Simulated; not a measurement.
A structure relaxed at PBE0-D4/def2-SVP, charge 0, singlet:

```
atom   x (Å)   y (Å)   z (Å)
  C1  -0.278   2.927  -1.071
  C2   0.300  -2.924   1.072
  N3  -0.415   3.897  -0.432
  N4   0.250  -1.467  -1.423
  N5   0.466  -3.890   0.434
  N6  -0.262   1.466   1.422
 Pd7  -0.007  -0.001   0.000
  S8  -0.081   1.467  -1.855
  S9   0.062  -1.469   1.855
 H10   0.353  -2.404  -1.001
 H11   1.081  -1.287  -1.988
 H12  -0.547  -1.502  -2.062
 H13  -0.335   2.406   1.002
 H14   0.521   1.479   2.079
 H15  -1.109   1.304   1.969
```

Q: Give its formula and point group.

A: C2H6N4PdS2. Point group C2h (tolerance 0.1 Å).

Q: Summarise the bond lengths by kind (pairs closer than 1.2 times the sum of covalent radii, bridged metal pairs left out).

A: 2 × C–S 1.67 Å; 2 × Pd–S 2.37 Å; 2 × C–N 1.17 Å; 2 × N–Pd 2.06 Å; 6 × H–N 1.02 to 1.03 Å. The metal has 4 neighbours: N 2.06 Å, N 2.06 Å, S 2.37 Å, S 2.37 Å.

In the def2 sets Pd takes a core potential; there is no spin–orbit coupling.

Cost: the PBE0-D4/def2-SVP relaxation behind this (15 atoms in its input) took 3.4 min on 4 threads of Arm Neoverse V1. Launch command: `dft run in.yaml --threads 4 --pin off --events-out ev --progress --plain --max-ram 4787MiB`. The host was shared with other jobs. The program was a development build.
